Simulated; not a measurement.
Results of a calculation; reference values are marked as such.
Ionisation ladder of xenon, from Xe22+ to Xe43+. Each ion is in the ground configuration listed by NIST, and IE = E(next ion) - E(this ion). Code: a radial shooting solver on a logarithmic mesh with Libxc functionals. Model: Dirac Kohn-Sham, BLYP, spin-unpolarised, spherical densities, finite nucleus; open shells fill j = l - 1/2 first; Fermi nuclear charge, rms radius 4.7859 fm.

| species | configuration | E (hartree) | IE, Delta-SCF (eV) | -e(HOMO) (eV) | HOMO | <r> HOMO (bohr) | IE, NIST (eV) | kind | error (eV) |
|---|---|---|---|---|---|---|---|---|---|
| Xe22+ | [Ar] 3d10 4s2 4p2 | -7235.56189 | 703.16 | 685.68 | 4p1/2 | 0.648 | 700 | theory | +3.2 |
| Xe23+ | [Ar] 3d10 4s2 4p1 | -7209.72141 | 738.28 | 720.68 | 4p1/2 | 0.642 | 736 | theory | +2.3 |
| Xe24+ | [Ar] 3d10 4s2 | -7182.59031 | 825.38 | 807.60 | 4s1/2 | 0.630 | 818 | theory | +7.4 |
| Xe25+ | [Ar] 3d10 4s1 | -7152.25821 | 861.23 | 843.15 | 4s1/2 | 0.625 | 857.0 | semi-emp. | +4.2 |
| Xe26+ | [Ar] 3d10 | -7120.60867 | 1493.7 | 1453.4 | 3d5/2 | 0.273 | 1493 | theory | +0.7 |
| Xe27+ | [Ar] 3d9 | -7065.71759 | 1575.2 | 1534.2 | 3d5/2 | 0.270 | 1571 | theory | +4.2 |
| Xe28+ | [Ar] 3d8 | -7007.82912 | 1658.3 | 1616.5 | 3d5/2 | 0.266 | 1653 | theory | +5.3 |
| Xe29+ | [Ar] 3d7 | -6946.88660 | 1743.0 | 1700.4 | 3d5/2 | 0.263 | 1742 | theory | +1.0 |
| Xe30+ | [Ar] 3d6 | -6882.83414 | 1829.1 | 1785.8 | 3d5/2 | 0.260 | 1826 | theory | +3.1 |
| Xe31+ | [Ar] 3d5 | -6815.61657 | 1916.7 | 1872.6 | 3d5/2 | 0.257 | 1919 | theory | -2.3 |
| Xe32+ | [Ar] 3d4 | -6745.17959 | 2022.8 | 1977.5 | 3d3/2 | 0.251 | 2023 | theory | -0.2 |
| Xe33+ | [Ar] 3d3 | -6670.84443 | 2114.2 | 2068.2 | 3d3/2 | 0.248 | 2113 | theory | +1.2 |
| Xe34+ | [Ar] 3d2 | -6593.14899 | 2207.1 | 2160.4 | 3d3/2 | 0.246 | 2209 | theory | -1.9 |
| Xe35+ | [Ar] 3d1 | -6512.04102 | 2301.3 | 2254.0 | 3d3/2 | 0.243 | 2300 | theory | +1.3 |
| Xe36+ | [Ar] | -6427.46974 | 2560.5 | 2518.7 | 3p3/2 | 0.276 | 2556 | theory | +4.5 |
| Xe37+ | [Ne] 3s2 3p5 | -6333.37439 | 2644.3 | 2602.3 | 3p3/2 | 0.274 | 2637 | theory | +7.3 |
| Xe38+ | [Ne] 3s2 3p4 | -6236.19727 | 2728.8 | 2686.5 | 3p3/2 | 0.272 | 2726 | theory | +2.8 |
| Xe39+ | [Ne] 3s2 3p3 | -6135.91694 | 2813.7 | 2771.2 | 3p3/2 | 0.270 | 2811 | theory | +2.7 |
| Xe40+ | [Ne] 3s2 3p2 | -6032.51546 | 2984.7 | 2940.6 | 3p1/2 | 0.260 | 2975 | theory | +9.7 |
| Xe41+ | [Ne] 3s2 3p1 | -5922.82915 | 3073.0 | 3028.8 | 3p1/2 | 0.258 | 3068 | theory | +5.0 |
| Xe42+ | [Ne] 3s2 | -5809.89930 | 3257.1 | 3216.0 | 3s1/2 | 0.271 | 3243 | theory | +14.1 |
| Xe43+ | [Ne] 3s1 | -5690.20468 | 3338.0 | 3297.8 | 3s1/2 | 0.269 | 3333.8 | semi-emp. | +4.2 |

Reference values: NIST Atomic Spectra Database (exp. = measured, semi-emp. = semi-empirical, theory = theoretical value adopted there). The ionisation energy per charge of the ion left behind rises most, in proportion, at Xe26+ ([Ar] 3d10), from 33.124 to 55.321 eV. Spin polarisation and multiplet splitting are left out, so open shells lie too high by an amount that depends on their filling.

Beside tabulated values, note that spin-unpolarised runs miss the spin-polarisation part of the exchange energy of open shells.

Cost: 23 timed runs behind this took 0.04 to 0.1 s of wall time each (median 0.08 s), on one thread (processor not recorded).
